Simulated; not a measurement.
Ideal-gas functions of H$_{5}$O$_{2}$Si$_{2}$, SMILES `O[SiH]O[SiH3]` radical at 400 K and 1 bar, from a frequency run at PBE0-D4/def2-TZVP.

Molar mass 93.21 g/mol, point group C1 (symmetry number 1), electronic degeneracy 2, moments of inertia 26.667, 261.021, 277.534 u Å². Harmonic wavenumbers (cm⁻¹, unscaled): 25, 35, 78, 204, 307, 597, 702, 726, 734, 774, 849, 911, 954, 957, 981, 1119, 2160, 2225, 2233, 2241, 3919.

Use S(trans) = R[1.5 ln M + 2.5 ln T − 1.1517]; rotational temperatures θ = 24.2544 K / I; S(rot) = R[ln(√π/σ · √(T³/θAθBθC)) + 1.5]; for each mode x = 1.438777 ν̃/T, S = R[x/(eˣ − 1) − ln(1 − e⁻ˣ)] and H = RT x/(eˣ − 1); 1 cm⁻¹ = 0.0119627 kJ/mol; R = 8.31446 J/(mol·K).

Task: By hand: the entropy, in J/(mol·K).

Result: Translation 171.5. Rotation: θ = 0.9095, 0.0929, 0.0874 K, giving 112.4. Vibration, mode by mode: 28.35, 25.55, 18.91, 11.07, 7.90, 3.39, 2.52, 2.35, 2.30, 2.05, 1.66, 1.39, 1.23, 1.22, 1.13, 0.76, 0.03, 0.03, 0.02, 0.02, 0.00, in all 111.9. Electronic 5.8. Sum 401.6 J/(mol·K).

Task: By hand: H − E and G − E in kJ/mol, counted from the electronic energy.

Result: Zero-point energy ½ × 22731 × 0.0119627 = 136.0; thermal vibration 19.2; translation, rotation and pV give 4 RT = 13.3. H − E = 168.5 kJ/mol, and G − E = 168.5 − 400 × 401.6/1000 = 7.9 kJ/mol.

Vibration gives 28 % of the entropy, 72.8 J/(mol·K) of it from the modes under 150 cm⁻¹: soft modes count most, and the harmonic formula is weakest for them. The sum counts one conformer and one mirror image; others add a mixing term.

Wall-clock times of runs on this molecule (9 atoms): PBE0-D4/def2-TZVP relaxation, 96 s; PBE0-D4/def2-TZVP vibrational analysis, 2.4 min. They ran on 2 threads of AMD EPYC 7R13. The hosts were shared, so the times are rough. The program was a development build.
